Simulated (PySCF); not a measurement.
# SMILES C[SiH2][C@@H]1CN[Si@@H]1[AsH2], C₃H₁₂AsNSi₂

Geometry:
| atom | x (Å) | y (Å) | z (Å) |
| --- | --- | --- | --- |
| C1 | -1.975 | 1.559 | 0.728 |
| Si2 | -1.687 | -0.307 | 0.515 |
| C3 | -0.275 | -0.567 | -0.716 |
| C4 | 0.386 | -1.947 | -0.644 |
| N5 | 1.613 | -1.537 | 0.008 |
| Si6 | 1.443 | 0.161 | -0.258 |
| As7 | 1.731 | 1.381 | 1.689 |
| H8 | -1.134 | 2.031 | 1.236 |
| H9 | -2.100 | 2.056 | -0.230 |
| H10 | -2.865 | 1.754 | 1.318 |
| H11 | -2.921 | -0.941 | 0.016 |
| H12 | -1.349 | -0.895 | 1.822 |
| H13 | -0.595 | -0.327 | -1.727 |
| H14 | 0.557 | -2.375 | -1.639 |
| H15 | -0.158 | -2.685 | -0.044 |
| H16 | 2.395 | -2.172 | 0.030 |
| H17 | 2.119 | 0.703 | -1.470 |
| H18 | 1.591 | 2.671 | 0.930 |
| H19 | 3.212 | 1.447 | 1.458 |

Method used: PySCF 2.14.0, TDDFT wB97X-D/def2-SVPD circular dichroism and optical rotation, one conformer, gas phase. Geometry: GFN2-xTB.

The molecule is flexible and this is one conformer; a measurement averages over conformers. The calculation is non-relativistic, which matters for the atoms heavier than Zn.

Stereocentres: C3 S, Si6 R.

**Question.** What is the specific rotation at 633, 589.3, 546, 436, 405, 365, 355 nm?

**Answer.** [α] in deg dm⁻¹ (g/mL)⁻¹:
```
λ (nm)  origin-invariant length gauge  modified velocity gauge  length gauge (centre of mass)  isotropic polarisability (au)
   633                         +193.4                   +194.8                         +194.7                          129.2
 589.3                         +228.9                   +230.7                         +230.3                          129.8
   546                         +275.1                   +277.7                         +276.9                          130.6
   436                         +493.1                   +500.0                         +496.1                          133.8
   405                         +608.5                   +618.3                         +612.0                          135.3
   365                         +838.5                   +855.2                         +843.0                          138.0
   355                         +919.1                   +938.5                         +923.9                          138.8
```

**Question.** And for the mirror image at 589.3 nm?

**Answer.** -228.9 deg dm⁻¹ (g/mL)⁻¹ (origin-invariant length gauge): the same size and the opposite sign.

**Question.** What is the molar rotation [Φ] = [α]·M/100 of the geometry above at 589.3 nm?

**Answer.** With M = 193.23 g/mol, +442.2 deg cm² dmol⁻¹ (origin-invariant length gauge).

The first excitation lies at 5.42 eV (229 nm) with R = +20.7 × 10⁻⁴⁰ esu² cm² (velocity form).

Cost: the PySCF run behind this (19 atoms in its input) took 3.3 min on one thread of Intel Xeon Platinum 8375C, with a peak memory of 1.3 GiB. The host was shared with other jobs.
